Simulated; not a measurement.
Calculated with an electronic-structure code (gas phase, PBE0-D4/def2-TZVP geometries, no zero-point term in ΔE). CCSD(T)/CBS is the MP2 limit (def2-TZVPP, def2-QZVPP) plus CCSD(T) − MP2 in def2-TZVPP, frozen cores. This one scheme is used for every species. DFT in def2-TZVPP. Each species was taken in one conformer, which may not be the lowest.

Consider the ligand exchange at a B–C bond: `CB(Cl)O[SiH3]` + H₂S → `[SiH3]OB(S)Cl` + CH₄.

| level | ΔE (kcal/mol) | difference from CCSD(T)/CBS |
| --- | --- | --- |
| LDA (SPW92) | -13.3 | -0.6 |
| revPBE-D4 | -14.5 | -1.8 |
| B97M-V | -13.6 | -0.9 |
| PBE0-D4 | -13.6 | -0.9 |
| BHLYP-D4 | -13.2 | -0.5 |
| CAM-B3LYP-D4 | -12.7 | 0.0 |
| ωB97M-V | -12.3 | 0.4 |
| PBE-QIDH | -13.5 | -0.8 |
| revPBE | -14.0 | -1.3 |
| BLYP | -13.4 | -0.7 |
| r2SCAN | -13.9 | -1.2 |
| CCSD/def2-SVP | -13.0 | -0.3 |
| HF/def2-QZVPP | -11.4 | 1.3 |
| SCS-MP2/def2-QZVPP | -13.3 | -0.6 |
| MP2/CBS(def2) | -14.0 | -1.3 |
| CCSD/CBS(def2) | -12.1 | 0.6 |
| CCSD(T)/CBS | -12.7 | 0 |

Largest T1 diagnostic among the species: 0.012.

In def2-TZVPP, CCSD(T) changes the Hartree–Fock value by −1.1 kcal/mol (the triples alone add −0.6 kcal/mol) and MP2 changes it by −2.4 kcal/mol. From BLYP to BHLYP (50 % exact exchange), in def2-TZVPP and without D4, ΔE moves by +0.9 kcal/mol. Leaving LDA and LC-ωPBE aside and taking each functional with its dispersion term where it has one, the values spread over 2.2 kcal/mol, from revPBE-D4 to ωB97M-V.

CCSD(T)/CBS has its own doubt, a few kJ/mol and more with outer-core shells, so smaller differences from it don't rank the levels.

Wall-clock times of runs on species here (3 to 11 atoms): revPBE-D4/def2-TZVPP single point (4 runs), 0.15 to 2.4 s each; CAM-B3LYP-D4/def2-TZVPP single point (4 runs), 0.25 to 4.4 s each; wB97M-V/def2-TZVPP single point (4 runs), 0.7 to 14 s each; PBE0-D4/def2-TZVP vibrational analysis (4 runs), 1.7 s to 2.5 min each. They ran on 2 to 4 threads of Arm Neoverse V1 (where recorded). Some hosts were shared with other jobs. The program was a development build.
